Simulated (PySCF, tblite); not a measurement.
`ClC(C1=CCCC1)=O`. Structure optimised with GFN2-xTB, isolated species.

```
atom  x, y, z in Å
O1     2.9783   -0.8233    0.4858
C2     2.2967    0.0039   -0.0316
Cl3    3.0813    1.3767   -0.8564
C4     0.8530    0.0602   -0.0830
C5     0.0731    0.9598   -0.6926
C6    -1.3722    0.6402   -0.5256
C7    -1.3880   -0.4343    0.5748
C8     0.0333   -1.0159    0.5862
H9     0.4137    1.8053   -1.2640
H10   -1.9618    1.5202   -0.2678
H11   -1.7641    0.2527   -1.4706
H12   -2.1418   -1.1971    0.3950
H13   -1.6019    0.0315    1.5367
H14    0.0996   -1.9367    0.0022
H15    0.3964   -1.2354    1.5889
```

Q: What is the longest distance between nuclei?

A: Cl3···H12, 5.96 Å; the next longest distance is 5.52 Å.

Q: What are the angles Cl3–C2–C4, C5–C6–C7, C8–C7–H12, C6–C7–H13?

A: From the scalar product of the two bond vectors; for Cl3–C2–C4 it is -1.0130 Å² over 1.7834 × 1.4457 Å², cos θ = -0.3929. Cl3–C2–C4 113.1°; C5–C6–C7 103.9°; C8–C7–H12 112.2°; C6–C7–H13 109.6°.

Q: How far apart are these pairs, which share no bond: Cl3···C8, C6···H15, C7···H10, C8···H10, H10···H13, H14···H15?

A: Cl3···C8 4.135 Å (3 bonds apart); C6···H15 3.334 Å (3 bonds apart); C7···H10 2.204 Å (2 bonds apart); C8···H10 3.338 Å (3 bonds apart); H10···H13 2.367 Å (3 bonds apart); H14···H15 1.760 Å (2 bonds apart).

Q: Where is the centre of mass (commonest isotopes), and what is the radius of gyration?

A: Mass 130.019 u; centre at (1.190, 0.283, -0.182) Å; Rg = √(Σ m r²/M) = 2.118 Å. As Ia + Ib + Ic = 2 Σ m r², the three principal moments sum to 1166.5 u·Å².

Q: Write the matrix of distances between heavy atoms (Å, lower triangle).

A: 
```
O1    0.000
C2    1.190  0.000
Cl3   2.579  1.783  0.000
C4    2.371  1.446  2.701  0.000
C5    3.607  2.509  3.041  1.338  0.000
C6    4.700  3.756  4.526  2.342  1.490  0.000
C7    4.384  3.760  5.030  2.387  2.384  1.538  0.000
C8    2.953  2.558  4.135  1.509  2.354  2.440  1.536  0.000
```

Its GFN2-xTB frequencies are all real (lowest 46 cm⁻¹). One conformer, not necessarily the lowest.

The numbers are calculated, not measured.

One of the runs behind this, the PBE0/pcSseg-1 NMR shielding run (15 atoms in its input), took 16 s of wall time on one thread (processor not recorded).
